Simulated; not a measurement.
All-electron atom: the chromium ion Cr17+ in [He] 2s2 2p3 (the NIST ground configuration). All-electron calculation, non-relativistic Kohn-Sham, r2SCAN, spin-polarised, spherical densities, point nucleus; open shells are filled with parallel spins first; meta-GGA in the generalised Kohn-Sham scheme. Program: a radial shooting solver on a logarithmic mesh with Libxc functionals.

Normalised radial functions P(r) = r R(r), r in bohr:

r,1s down,3s up
0.003642,0.7720,0.1232
0.005056,1.0359,0.1651
0.007019,1.3720,0.2182
0.009822,1.7952,0.2844
0.01363,2.2747,0.3576
0.01893,2.7824,0.4305
0.02649,3.2512,0.4855
0.03677,3.5341,0.4876
0.05104,3.4979,0.3943
0.07085,3.0420,0.1633
0.09915,2.1901,-0.2196
0.1376,1.2377,-0.6338
0.1911,0.4990,-0.8390
0.2674,0.1229,-0.5182
0.3712,0.0163,0.3463
0.5152,0.0009,1.2049
0.7153,0.0000,1.3492
1.001,0.0000,0.7556
1.389,0.0000,0.1985
1.929,0.0000,0.0196

1s down: eigenvalue -6639.9 eV, 0 radial nodes, <r> = 0.0638 bohr, 90 % of the charge inside 0.114 bohr. 3s up (empty): eigenvalue -515.48 eV, 2 radial nodes at r = 0.0829, 0.330 bohr, <r> = 0.676 bohr, 90 % of the charge inside 0.980 bohr.

Timing: the calculation behind this took 0.09 s of wall time on one thread (processor not recorded).
